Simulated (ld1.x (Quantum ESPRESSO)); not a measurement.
Pseudopotential generation for B: PAW, PBE, scalar-relativistic.

```
Element                 : B (Z = 5)
Generator               : ld1.x (Quantum ESPRESSO) 7.5
Type                    : PAW
Functional              : PBE
Relativity              : scalar-relativistic
Frozen core             : [He]
Valence charge          : 3
Reference configuration : 2s2 2p1
Partial waves           : 2s (bound): rcut 1.45, rcutus 1.70 bohr; 2s channel at -0.2 Ry: rcut 1.45, rcutus 1.70 bohr; 2p (bound): rcut 3.50, rcutus 4.05 bohr; 2p channel at 4.2 Ry: rcut 3.50, rcutus 4.05 bohr; 3d channel at 0.45 Ry: rcut 2.65, rcutus 3.40 bohr; 3d channel at 0.85 Ry: rcut 2.65, rcutus 3.40 bohr
Local potential         : all-electron potential smoothed inside 4.70 bohr (lloc = -1)
Core correction         : a·sin(br)/r model core, default radius (ld1.x builds one for every PAW set, though the input has nlcc=.false.)
Augmentation charge     : PSQ, radius 1.55 bohr
```

All-electron outer shells of the reference configuration (PBE, scalar-relativistic, ld1.x):

```json
{"shell": "1s", "level (eV)": "-180.59", "outermost node (bohr)": "–", "outermost maximum (bohr)": "0.21"}
{"shell": "2s", "level (eV)": "-9.44", "outermost node (bohr)": "0.46", "outermost maximum (bohr)": "1.52"}
{"shell": "2p", "level (eV)": "-3.61", "outermost node (bohr)": "–", "outermost maximum (bohr)": "1.57"}
```

Q: Estimate the cutoffs (Ry, on a coarse ladder) from which the occupation-weighted sum of valence levels, in a spherical-Bessel basis at the reference potential, stays within 10 and 1 mRy of its value at 400 Ry.

A: 6 Ry and 8 Ry.

Q: What does a ghost test show?

A: No extra level below or beside the all-electron valence levels (s, p, d, f tested).

Q: Is the overlap operator S = 1 + Σ q|β⟩⟨β| positive definite (Bessel basis up to 400 Ry)?

A: Yes: its lowest eigenvalue is 0.10 (p channel).

Q: Which valence shell sets the plane-wave cutoff?

A: 2s: its level needs 8 Ry to come within 1 mRy, against 6 Ry for 2p.

Q: Tests: 2s2 2p0; 2s1 2p0; 2s2 2p0.5; 2s1 2p1; 2s1 2p2; 2s2 2p1.3; 2s0 2p3. Which has the largest error in its energy relative to the reference configuration, and how large is it?

A: 2s1 2p1, with -210 meV (all-electron minus pseudo) on +14.36 eV.

The run behind this needed 1.8 s of wall time on one thread (processor not recorded).
